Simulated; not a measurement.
Exchange energies: the exact (Fock) value of the Kohn-Sham orbitals and density-functional approximations, in hartree. Species: Ra [Rn] 7s2; Hg [Hg]; Ar [Ar]. All-electron calculation, non-relativistic Kohn-Sham, exchange-only B88, spin-polarised, spherical densities, point nucleus. Program: a radial shooting solver on a logarithmic mesh with Libxc functionals. Every spin shell is full or empty, so the densities are truly spherical. Functionals are evaluated on that one density, not self-consistently.

functional        Ra        Hg        Ar
exact       -401.264  -345.000  -30.1252
LDA          -386.47   -331.99   -27.836
B88          -401.35   -345.32   -30.122
PBEsol       -394.16   -338.90   -29.112
RPBE         -400.19   -344.33   -30.116
G96          -402.99   -346.70   -30.153
EV93         -398.93   -343.32   -30.419
revTPSS      -397.52   -341.98   -29.972
Tao-Mo       -397.78   -342.21   -30.068
MVS          -401.36   -345.32   -30.077

Cost: 3 timed runs behind this took 0.15 to 0.34 s of wall time each, on one thread (processor not recorded).
